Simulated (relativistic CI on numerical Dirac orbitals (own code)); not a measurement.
Radial Dirac CI calculation of Tb⁴⁺: levels, rates and radial parameters.

Command:

```sh
python run_levels.py task.json out
```

Input:

```
atom Tb  Z=65  charge=4  electrons=61
nucleus A=159  rms_radius_fm=5.0600
hamiltonian dirac-coulomb  breit=on  qed=on  c_scale=1
orbitals kli  potential=per-configuration
slater_scale 0.85
correlation p86
mixing on
configurations
  [Xe] 4f7
  [Xe] 4f6 5d
  [Kr] 4d10 4f8 5s2 5p5
  [Kr] 4d10 4f9 5p6
  [Xe] 4f5 6s2
end
```

Hardware: one thread of Neoverse-V2, on a shared host. Rates were computed among at most 60 levels.

**Question.** How large is the problem, and how long does it take?

**Answer.** 5143 determinants at the lowest M give 5143 levels; 56 SCF iterations in all; about 6.3 s of CPU and 0.21 GiB at the peak.
